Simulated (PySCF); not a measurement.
## SMILES F/C=C1/C=C(Cl)C1, C5H4ClF

Geometry:
```
atom   x (Å)   y (Å)   z (Å)
  F1   2.460  -1.200  -0.300
  C2   1.821  -0.163   0.270
  C3   0.521   0.025   0.124
  C4  -0.438   1.017   0.596
  C5  -1.455   0.403  -0.035
 Cl6  -3.115   0.695  -0.186
  C7  -0.601  -0.705  -0.608
  H8   2.487   0.468   0.839
  H9  -0.343   1.890   1.209
 H10  -0.513  -0.722  -1.693
 H11  -0.819  -1.707  -0.243
```

Computed, not measured: PySCF 2.14.0, GIAO B3LYP/pcSseg-1 magnetisability, rotational g tensor and spin-rotation constants, non-relativistic, gas phase. Geometry: GFN2-xTB.

Question: How diamagnetic is it, and how anisotropic?

Answer: Isotropic -1012 × 10⁻³⁰ J/T², or -61.0 × 10⁻⁶ cm³/mol; principal values -1100, -1020, -917 × 10⁻³⁰ J/T², anisotropy 159 × 10⁻³⁰ J/T² (root of half the summed squared differences of the principal values). The susceptibility is in cgs units.

Question: Split it along the inertial axes a, b, c into diamagnetic and paramagnetic parts about the centre of mass, with the quadrupole moment.

Answer: 
```
axis  χ (10⁻⁶ cm³/mol)  diamagnetic (10⁻⁶ cm³/mol)  paramagnetic (10⁻⁶ cm³/mol)  summed x² of all electrons (Å²)  quadrupole Θ (D Å)
   a             -61.2                      -213.7                        152.6                            277.3               -6.72
   b             -55.5                     -1225.7                       1170.3                             38.8               +7.23
   c             -66.2                     -1341.0                       1274.8                             11.6               -0.51
```
Anisotropies 2χaa − χbb − χcc = -0.7 and 2χbb − χaa − χcc = +16.5 × 10⁻⁶ cm³/mol. Θ is traceless in Buckingham's convention.

Question: And the rotational g tensor?

Answer: 
```
axis  rotational constant (GHz)        g  nuclear part  electronic part
   a                    10.1831  -0.0921        0.6377          -0.7298
   b                     0.9296  -0.0145        0.4966          -0.5111
   c                     0.8564  -0.0072        0.5057          -0.5129
```
Asymmetric top; isotopes 12C, 35Cl, 19F, 1H; no vibrational averaging.

Timing: the PySCF run behind this (11 atoms in its input) took 21 s of wall time on one thread of Arm Neoverse V1, with a peak memory of 0.7 GiB. The host was shared with other jobs, which can slow a run.
